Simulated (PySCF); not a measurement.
OTa (SMILES [O]=[Ta]), doublet, geometry from GFN2-xTB (such geometries of metal compounds can be far from the true shape) (core potentials on Ta).

Input for PySCF:
```python
from pyscf import gto, scf, dft

mol = gto.M(
    atom='''
Ta   -0.000000   -0.000000   -0.169902
O     0.000000    0.000000    1.550353
''',
    basis='def2-sv(p)',
    ecp={'Ta': 'def2-sv(p)'},
    charge=0,
    spin=1,
    verbose=4,
)

mf = dft.UKS(mol)
mf.xc = 'pbe0'
mf.kernel()
```

Question: What HOMO energy does PBE0/def2-SV(P) in PySCF give?

Answer: -5.79 eV

Question: What is the computed <S^2> (PBE0/def2-SV(P))?

Answer: 0.764

Question: Predict the Mulliken (on the basis functions themselves) charges in atom order from PBE0/def2-SV(P).

Answer: Ta1 0.39, O2 -0.39

Question: Estimate the number of basis functions that PBE0/def2-SV(P) returns for this input.

Answer: 39

These values belong to the state on which the SCF converged, which isn't shown to be the lowest.
